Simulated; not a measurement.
The polonium ion Po4+, 80 electrons, occupied as [Hg].

Method: Dirac Kohn-Sham, BLYP, spin-unpolarised, spherical densities, finite nucleus; Fermi nuclear charge, rms radius 5.5628 fm; computed with a radial shooting solver on a logarithmic mesh with Libxc functionals.

Energy parts (hartree):
part                       energy
total                 -22238.2955
kinetic                26095.2537
electron-nucleus      -56329.4305
Hartree                 8402.8065
exchange-correlation    -406.9252

Orbitals (lengths in bohr, moments of r in powers of bohr):
\begin{tabular}{lrrrr}
orbital & occ. & eigenvalue (hartree) & <r> & <r^2> \\ \hline
1s1/2 & 2 & -3420.798 & 0.01554 & 0.0003357 \\
2s1/2 & 2 & -618.1169 & 0.06468 & 0.005019 \\
2p1/2 & 2 & -594.5507 & 0.05291 & 0.003516 \\
2p3/2 & 4 & -504.2649 & 0.06208 & 0.004694 \\
3s1/2 & 2 & -151.1276 & 0.1681 & 0.03249 \\
3p1/2 & 2 & -140.3894 & 0.1587 & 0.02944 \\
3p3/2 & 4 & -120.1060 & 0.1754 & 0.03573 \\
3d3/2 & 4 & -102.4417 & 0.1521 & 0.02715 \\
3d5/2 & 6 & -98.15753 & 0.1571 & 0.02885 \\
4s1/2 & 2 & -36.28287 & 0.3700 & 0.1547 \\
4p1/2 & 2 & -31.57872 & 0.3704 & 0.1562 \\
4p3/2 & 4 & -26.54501 & 0.4053 & 0.1867 \\
4d3/2 & 4 & -18.87590 & 0.4079 & 0.1921 \\
4d5/2 & 6 & -17.93652 & 0.4189 & 0.2024 \\
4f5/2 & 6 & -7.96098 & 0.4260 & 0.2161 \\
5s1/2 & 2 & -7.78276 & 0.8095 & 0.7339 \\
4f7/2 & 8 & -7.74116 & 0.4320 & 0.2221 \\
5p1/2 & 2 & -6.12216 & 0.8582 & 0.8292 \\
5p3/2 & 4 & -5.11981 & 0.9450 & 1.005 \\
5d3/2 & 4 & -2.76650 & 1.137 & 1.481 \\
5d5/2 & 6 & -2.63681 & 1.173 & 1.577 \\
6s1/2 & 2 & -1.97803 & 1.891 & 3.985 \\
6p1/2 & 0 & -1.56069 & 2.137 & 5.098 \\
6p3/2 & 0 & -1.41219 & 2.333 & 6.066 \\
7s1/2 & 0 & -0.86632 & 3.764 & 15.73 \\
\end{tabular}

The highest occupied level is 6s1/2 at -53.825 eV. The electron density at the nucleus is 3.218e+06 e/bohr^3.

Timing: the calculation behind this took 0.19 s of wall time on one thread (processor not recorded).
